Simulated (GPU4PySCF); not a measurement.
Vertical excitations of a molecule C₇H₁₈O₃Si from TDDFT-CAM-B3LYP/def2-SVPD in GPU4PySCF, as energy in eV (oscillator strength): 7.80 (0.008), 7.84 (0.001), 7.95 (0.003), 8.37 (0.012), 8.55 (0.013), 8.60 (0.011), 8.66 (0.007), 8.67 (0.023), 8.71 (0.015), 8.73 (0.032), 8.77 (0.021), 8.88 (0.013). Lowest triplet (TDA): 7.64 eV. Coordinates come from a r2SCAN-D4/def2-TZVP optimisation. One conformer was computed; it need not be the lowest.

### Question
Which molecule gave these data?
A) CO[SiH](OC(C)C)OC(C)C
B) CCO[Si](C)(OCC)OCC
C) CO[Si](C)(OC)OC(C)(C)C
D) CO[Si](OC)(OC)C(C)(C)C

### Answer
B, CCO[Si](C)(OCC)OCC
